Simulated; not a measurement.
Gd II, 63 electrons, occupied as [Kr] 4d10 4f7 5s2 5p5 5d1 6s2 (not the ground configuration). Calculated with a radial shooting solver on a logarithmic mesh with Libxc functionals: scalar-relativistic Kohn-Sham, PBE, spin-polarised, spherical densities, finite nucleus; open shells are filled with parallel spins first (spin-orbit coupling, left out, can overturn this in heavy ions); Fermi nuclear charge, rms radius 5.1569 fm.

Unscreened Slater integrals over Kohn-Sham orbitals (hartree). They are taken over the spin-up orbitals.

| integral | value |
|---|---|
| F0(6s,6s) | 0.26492 |
| F0(6s,5d) | 0.30484 |
| G2(6s,5d) | 0.086585 |
| F0(6s,4f) | 0.34432 |
| G3(6s,4f) | 0.013337 |
| F0(6s,5p) | 0.32668 |
| G1(6s,5p) | 0.026333 |
| F0(5d,5d) | 0.40101 |
| F2(5d,5d) | 0.20690 |
| F4(5d,5d) | 0.13603 |
| F0(5d,4f) | 0.51494 |
| F2(5d,4f) | 0.13107 |
| F4(5d,4f) | 0.064612 |
| G1(5d,4f) | 0.062799 |
| G3(5d,4f) | 0.050639 |
| G5(5d,4f) | 0.038532 |
| F0(5d,5p) | 0.46835 |
| F2(5d,5p) | 0.22330 |
| G1(5d,5p) | 0.25959 |
| G3(5d,5p) | 0.16008 |
| F0(4f,4f) | 1.1070 |
| F2(4f,4f) | 0.52236 |
| F4(4f,4f) | 0.32693 |
| F6(4f,4f) | 0.23497 |
| F0(4f,5p) | 0.70973 |
| F2(4f,5p) | 0.24873 |
| G2(4f,5p) | 0.13013 |
| G4(4f,5p) | 0.10075 |
| F0(5p,5p) | 0.59341 |
| F2(5p,5p) | 0.32036 |

Derived for the open shells (J is the average intra-shell exchange parameter used in DFT+U). 4f: F4/F2 = 0.626, F6/F2 = 0.450, J = (286 F2 + 195 F4 + 250 F6)/6435 = 0.04225 hartree. 5p: J = F2/5 = 0.06407 hartree. 5d: Racah B = F2/49 - 5 F4/441 = 0.002680 hartree, C = 35 F4/441 = 0.01080 hartree, C/B = 4.03, F4/F2 = 0.657, J = (F2 + F4)/14 = 0.02450 hartree.

Run time: the run behind this needed 0.29 s of wall time on one thread (processor not recorded).
